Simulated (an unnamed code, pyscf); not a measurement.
H₂C=SiH–Cl → H₃C–Si:–Cl [singlet], a hydrogen shift on the singlet surface: H–Si broken, C–H formed. Structures and frequencies: ωB97X-D3(BJ)/def2-SVP in PySCF. Wave-function energies: unnamed code, frozen core, RHF or UHF references. In kcal/mol, from the reactant's lowest minimum found.

| level | barrier | reaction energy |
|---|---|---|
| B3LYP-D3(BJ)/def2-TZVP | 32.35 | -11.48 |
| ωB97X-D3(BJ)/def2-TZVP | 36.33 | -11.53 |
| CCSD(T)/cc-pV(D+d)Z | 32.39 | -12.21 |
| CCSDT(Q)/cc-pV(D+d)Z | [?] | [?] |
| CCSD(T)/cc-pV(T+d)Z | 33.13 | -11.76 |
| CCSD(T)/cc-pV(Q+d)Z | [?] | -10.81 |

Question: Fill in the missing entries.

Answer: 
- CCSDT(Q)/cc-pV(D+d)Z, barrier: 32.09
- CCSDT(Q)/cc-pV(D+d)Z, reaction energy: -12.03
- CCSD(T)/cc-pV(Q+d)Z, barrier: 33.51

In cc-pV(D+d)Z, going from CCSD(T) to CCSDT(Q) shifts the barrier by -0.29 and the reaction energy by +0.18 kcal/mol. With HF in the quadruple-zeta basis and the correlation energy extrapolated as X⁻³ from X = 3, 4, CCSD(T) gives 33.56 and -10.60; adding the double-zeta shift gives ΔE‡ = 33.27 and ΔE = -10.42 kcal/mol, without core correlation, relativity or geometry relaxation at these levels. This is the saddle that the search found; another between the same sides may lie lower. The largest closed-shell T1 diagnostic is 0.031, which may signal static correlation.
